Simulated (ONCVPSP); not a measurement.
## Ac: ONCV pseudisation with PBEsol, non-relativistic reference atom.

ONCVPSP 4.0.1 input, shortened (lines: element, Z, core and valence counts, functional; n l f; lmax; l rc ep ncon nbas qcut; lloc lpopt rc5 dvloc0; l nproj debl; icmod fcfact rcfact), PBEsol, non-relativistic:

```
  Ac 89.00   13    5  -116133      upf
    1    0    2.00
    2    0    2.00
    2    1    6.00
    3    0    2.00
    3    1    6.00
    3    2   10.00
    4    0    2.00
    4    1    6.00
    4    2   10.00
    4    3   14.00
    5    0    2.00
    5    1    6.00
    5    2   10.00
    6    0    2.00
    6    1    6.00
    6    2    1.00
    7    0    1.50
    7    1    0.50
    3
    0    3.05    0.00    4    7    4.50
    1    3.50    0.00    4    8    3.80
    2    4.00    0.00    4    9    3.60
    3    3.90    0.06    4    7    3.10
    4    5    2.15   -1.00
    0    3    0.40
    1    2    0.90
    2    2    0.50
    3    2    0.60
    3    5.00    1.10
```

In the f channel the program set the typed energies aside and used -0.220, 0.380 Ha.

* Cutoffs needed: 6.1 Ha and 7.4 Ha (the cutoffs (Ha) at which the residual kinetic energy of the hardest occupied pseudo-wave falls to 1 and 0.1 mHa per electron) The cutoffs count occupied waves only; projector 2 of the f channel, the hardest unoccupied one, needs 16 Ha at the loose tolerance.
* Ghost test: no bound ghost flagged but for a GHOST(-) flag that falls on a real empty level of the atom; GHOST(+) flagged for s at 60.3 eV
* Largest excitation error: -1.8 meV (all-electron minus pseudo) for 6s2 6p6 6d1 7s0 7p0, out of 4 test configurations
* rms error of d²Exc/dni dnj: 2.10 mHa without and 0.49 mHa with the model core

The ONCVPSP run behind this took 9 s on one thread (processor not recorded).
